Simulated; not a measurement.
Calculated with an electronic-structure code (gas phase, PBE0-D4/def2-TZVP geometries, no zero-point term in ΔE). CBS: MP2 limit from def2 TZ/QZ plus the TZ coupled-cluster correction, frozen cores. This one scheme is used for every species. DFT in def2-TZVPP. B3LYP here is the variant with VWN-RPA as its local correlation; programs differ in this. HSE06 is defined as in plane-wave codes. Each species was taken in one conformer, which may not be the lowest.

Reaction (formal exchange of groups at the Si–C bond): `BBC[SiH3]` + `[CH3][AlH2]` → `[CH3][AlH][SiH3]` + `BBC`

`BBC[SiH3]`:

```xyz
12

B    -0.417    0.091    2.150
B    -0.307    0.814    0.679
C     0.733    0.565   -0.437
Si    0.031   -0.802   -1.541
H    -1.011   -0.938    2.323
H     0.043    0.597    3.137
H    -1.201    1.589    0.429
H     1.702    0.186   -0.101
H     0.880    1.419   -1.105
H    -1.322   -0.442   -2.041
H     0.933   -0.998   -2.706
H    -0.064   -2.080   -0.788
```

`[CH3][AlH2]`:

Z-matrix (Å, degrees):
```
C
Al 1 1.950
H 1 1.093 2 112.5
H 1 1.093 2 112.6 3 123.1
H 1 1.097 2 109.5 3 -118.4
H 2 1.590 1 120.6 3 29.8
H 2 1.590 1 120.6 3 -151.5
```

`[CH3][AlH][SiH3]`:

Cartesian coordinates in Å:
```
C 1.669 0.789 0.479
Al 0.441 -0.089 -0.760
Si -1.834 -0.701 -0.047
H 2.017 1.741 0.063
H 1.236 0.987 1.461
H 2.564 0.173 0.624
H 0.936 -0.408 -2.240
H -2.590 0.502 0.414
H -1.789 -1.638 1.115
H -2.650 -1.355 -1.109
```

`BBC`:

```xyz
9

B    -0.643   -1.429    0.393
B     0.361   -0.301   -0.244
C     0.229    1.256   -0.170
H    -0.506   -1.857    1.506
H    -1.542   -1.912   -0.242
H     1.337   -0.727   -0.816
H    -0.709    1.644    0.228
H     1.041    1.605    0.485
H     0.432    1.721   -1.140
```

(1) Is it downhill or uphill in electronic energy at CCSD(T)/CBS, and by how much? (An estimate is asked.)

(2) What do these levels give: revPBE-D4, r2SCAN-D4, B97M-V, HSE06-D4, BHLYP-D4, PBE0, B3LYP, r2SCAN0, LC-ωPBE, CCSD(T)/def2-SVP, SCS-MP2/def2-TZVPP, MP2/def2-QZVPP? (Estimate.)

Largest T1 diagnostic among the species: 0.012.

## Answers

(1) The calculation gave: Uphill: ΔE = +1.5 kcal/mol.

(2) Computed: revPBE-D4 -0.6, r2SCAN-D4 0.2, B97M-V 2.1, HSE06-D4 -0.9, BHLYP-D4 1.5, PBE0 -1.4, B3LYP -0.4, r2SCAN0 0.4, LC-ωPBE 0.2, CCSD(T)/def2-SVP 1.1, SCS-MP2/def2-TZVPP 3.1, MP2/def2-QZVPP 3.7 kcal/mol.

From BLYP to BHLYP (50 % exact exchange), in def2-TZVPP and without D4, ΔE moves by +2.0 kcal/mol. The D4 term adds +1.2 kcal/mol with B3LYP and +0.6 kcal/mol with PBE0; it sums over pairs of atoms, weighted by their polarisabilities, and B3LYP, whose exchange is more repulsive, gets the larger term. Leaving LDA and LC-ωPBE aside and taking each functional with its dispersion term where it has one, the values, not all of them listed here, spread over 4.3 kcal/mol, from PBE-D4 to ωB97M-V. LDA lies +1.6 kcal/mol from PBE without D4.

Wall times of runs on species here (7 to 12 atoms): CCSD(T)/def2-SVP single point (4 runs), 0.55 to 4.6 s each; PBE-D4/def2-TZVPP single point (4 runs), 1.3 to 4.3 s each; LC-wPBE/def2-TZVPP single point (2 runs), 1.8 to 4.2 s each; B97M-V/def2-TZVPP single point (4 runs), 4.2 to 16 s each; MP2/def2-QZVPP single point (3 runs), 12 to 35 s each; CCSD(T)/def2-QZVPP single point, 6.2 min. They ran on 2 threads of Arm Neoverse V1 (where recorded). Some hosts were shared with other jobs. The program was a development build.
